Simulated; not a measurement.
Eu+, configuration [Xe] 4f7 6s1. Calculated with a radial shooting solver on a logarithmic mesh with Libxc functionals: scalar-relativistic Kohn-Sham, SOGGA, spin-polarised, spherical densities, finite nucleus; open shells are filled with parallel spins first (spin-orbit coupling, left out, can overturn this in heavy ions); Fermi nuclear charge, rms radius 5.1115 fm.

Normalised radial functions P(r) = r R(r), r in bohr:

```
   r/bohr * 5s down (the largest magnitude, 0.998, reaches the edge; | marks zero)
 0.001467                             |*
 0.002004                             | *
 0.002716                             | *
 0.003681                             |  *
 0.004989                             |  *
 0.006815                             |   *
 0.009237                             |   *
  0.01252                             |   *
  0.01697                             |  *
  0.02299                             |*
  0.03141                            *|
  0.04257                         *   |
   0.0577                      *      |
  0.07819                       *     |
   0.1068                             *
   0.1448                             |      *
   0.1962                             |        *
   0.2659                             | *
   0.3604                   *         |
   0.4923               *             |
   0.6673                             *
   0.9043                             |                  *
    1.226                             |                          *
    1.674                             |                    *
    2.269                             |         *
    3.075                             |  *
    4.168                             *
    5.649                             *
    7.717                             *
    10.46                             *
```

5s down: eigenvalue -48.636 eV, 4 radial nodes at r = 0.0272, 0.108, 0.282, 0.671 bohr, <r> = 1.40 bohr, 90 % of the charge inside 2.02 bohr.

Run time: the calculation behind this took 0.34 s of wall time on one thread (processor not recorded).
